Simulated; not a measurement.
All-electron atom: Cs3+ in [Kr] 4d10 5s2 5p4. All-electron calculation, Dirac Kohn-Sham, exchange-only B88, spin-unpolarised, spherical densities, finite nucleus; open shells are shared between the two j in proportion to 2j + 1; Fermi nuclear charge, rms radius 4.8041 fm. Program: a radial shooting solver on a logarithmic mesh with Libxc functionals.

Radial electron density D(r) = 4 pi r^2 rho(r):

r (bohr)  D(r) (e/bohr)
0.003388          16.34
0.003913          20.08
0.004519          24.45
0.005219          29.48
0.006027          35.12
0.007016          41.63
0.008103          48.13
0.009358          54.66
0.01081           60.84
0.01248           66.20
0.01453           70.42
0.01678           72.63
0.01938           72.87
0.02238           71.28
0.02585           68.45
0.03009           65.32
0.03475           63.67
0.04014           64.67
0.04635           69.02
0.05353           76.29
0.06232           85.10
0.07197           91.49
0.08312           93.17
0.09599           88.97
0.1109            80.45
0.128             71.69
0.149             67.24
0.1721            69.65
0.1988            75.78
0.2296            79.36
0.2651            74.73
0.3087            60.32
0.3565            43.36
0.4117            30.86
0.4754            26.77
0.5491            28.88
0.6392            31.35
0.7382            29.45
0.8526            23.46
0.9846            16.35
1.137             10.84
1.324             7.574
1.529             6.034
1.766             4.880
2.039             3.588
2.355             2.252
2.72              1.169
3.166            0.4654
3.656            0.1529
4.223           0.03863
4.877          0.007248
5.632         0.0009673

D(r) has 4 maxima, at r = 0.0183, 0.0805, 0.230, 0.650 bohr, and minima at 0.0356, 0.151, 0.475 bohr, inside which lie 2.02, 11.19, 28.93 electrons.

Run time: the run behind this took 0.18 s of wall time on one thread (processor not recorded).
